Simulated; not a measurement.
Ideal-gas functions of FH2O2SV, SMILES `[OH][V]([OH])([F])=[S]` at 800 K and 1 bar, from a frequency run at PBE0-D4/def2-TZVP.

Molar mass 136.02 g/mol, point group Cs (symmetry number 1), electronic degeneracy 1, moments of inertia 148.118, 210.366, 211.341 u Å². Harmonic wavenumbers (cm⁻¹, unscaled): 213, 218, 228, 235, 262, 325, 353, 605, 611, 657, 759, 804, 825, 3886, 3890.

Use S(trans) = R[1.5 ln M + 2.5 ln T − 1.1517]; rotational temperatures θ = 24.2544 K / I; S(rot) = R[ln(√π/σ · √(T³/θAθBθC)) + 1.5]; for each mode x = 1.438777 ν̃/T, S = R[x/(eˣ − 1) − ln(1 − e⁻ˣ)] and H = RT x/(eˣ − 1); 1 cm⁻¹ = 0.0119627 kJ/mol; R = 8.31446 J/(mol·K).

Problem. By hand: the entropy, in J/(mol·K).

Solution. Translation 190.6. Rotation: θ = 0.1638, 0.1153, 0.1148 K, giving 126.1. Vibration, mode by mode: 16.34, 16.15, 15.78, 15.54, 14.65, 12.90, 12.23, 8.01, 7.94, 7.39, 6.34, 5.94, 5.76, 0.06, 0.06, in all 145.1. Electronic 0.0. Sum 461.8 J/(mol·K).

Problem. By hand: H − E and G − E in kJ/mol, counted from the electronic energy.

Solution. Zero-point energy ½ × 13871 × 0.0119627 = 83.0; thermal vibration 56.3; translation, rotation and pV give 4 RT = 26.6. H − E = 165.9 kJ/mol, and G − E = 165.9 − 800 × 461.8/1000 = -203.5 kJ/mol.

Vibration gives 31 % of the entropy. The sum counts one conformer and one mirror image; others add a mixing term.

Wall times of runs on this molecule (7 atoms): PBE0-D4/def2-TZVP relaxation, 26 s; PBE0-D4/def2-TZVP vibrational analysis, 2 min. They ran on 4 threads (processor not recorded). The program was a development build.
